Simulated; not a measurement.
PBE against PBE0 for GeH3O4 (SMILES [O][Ge]([OH])([OH])[OH]), multiplicity 2. Each level is taken at its own relaxed geometries (where no basis is named, def2-TZVP; DFT functionals carry a dispersion term only where D3 is named).

The structure compared is the lowest at PBE0 among those that both levels reach and that pass the checks made (modes over 15 cm⁻¹, clear bonding, no singlet with degenerate open orbitals and, where defined, T1 under 0.022 for singlets or 0.03 for open shells and <S²> within 0.1 of the pure value). Its geometry at PBE0:

```xyz
8

O     -1.7284     0.8902     0.5755
Ge    -0.1833     0.1056     0.1399
O     -0.5308    -0.7293    -1.3665
O      1.1805     1.1602    -0.1648
O      0.2440    -0.8813     1.5180
H     -1.3610    -1.2135    -1.3454
H      1.1921     1.5084    -1.0605
H      1.1867    -0.8403     1.7036
```
Charge 0, spin multiplicity 2.

```csv
quantity,PBE,PBE0,PBE − PBE0
mean O–Ge bond (Å),1.784,1.761,+0.023
mean O–H bond (Å),0.974,0.961,+0.013
highest mode (cm⁻¹),3721,3890,-169
harmonic zero-point energy (kcal/mol),26.00,27.36,-1.36
```

The ab initio and DFT runs are unrestricted. Only some starts were tried; other isomers or loose complexes may lie lower. Modes are matched by rank, not by symmetry. 

PBE0 is itself an approximate functional, so these are differences between two approximations. Differences are taken before rounding.
Like structures have the same bonds, angles within 12° and torsions within 30°; open shells and d-metal species must also agree within 0.045 Å and 12 % in the top mode, and such a diatomic may not be both longer by over 0.015 Å and stiffer by over 3 % at one level, to screen out the grossest mismatches of electronic state.
Bonds are judged by distance (1.2 times the sum of covalent radii, 1.32 for bridging hydrogen, 1.5 where pieces are held stiffly; atoms across a flat four-ring of two O, N, S or halogen bridges, and doubly bridged s-block atoms, are not joined).
